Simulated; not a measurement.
Spin states of [ZnI2]+, started from a rough parent molecule geometry. Each multiplicity (2, 4) was relaxed separately from this start (or a copy with other small noise):

```xyz
3

Zn     0.0002    -0.0140     0.0104
I     -0.2365     1.9008    -1.5283
I      0.2363    -1.8868     1.5179
```

Charge 1. Energies are electronic, without zero-point terms. Only these multiplicities were tried. The multiplicity alone is fixed; the spatial state is the one that the search reached.

### Question
Give the order of the spin states from B3LYP (VWN5)/def2-TZVP with def2 ECPs (unrestricted).

### Answer
Doublet < quartet. The doublet lies lowest; the quartet follows 56.8 kcal/mol above it.

```tsv
state	ΔE (kcal/mol)	<S²>	point group	bonding	Hessian
doublet	0.0	0.76	D∞h	same bonds, linear	minimum
quartet	56.8	3.76	C2v	same bonds, bent, 123°	very flat minimum (lowest mode 12 cm⁻¹; its symmetry is not resolved)
```

- doublet: distances Zn1–I2 2.464 Å, Zn1–I3 2.464 Å; angles at Zn1 180°.
- quartet: distances Zn1–I2 2.984 Å, Zn1–I3 2.984 Å; angles at Zn1 123°.

Spin–orbit coupling is left out, which matters for heavy atoms.
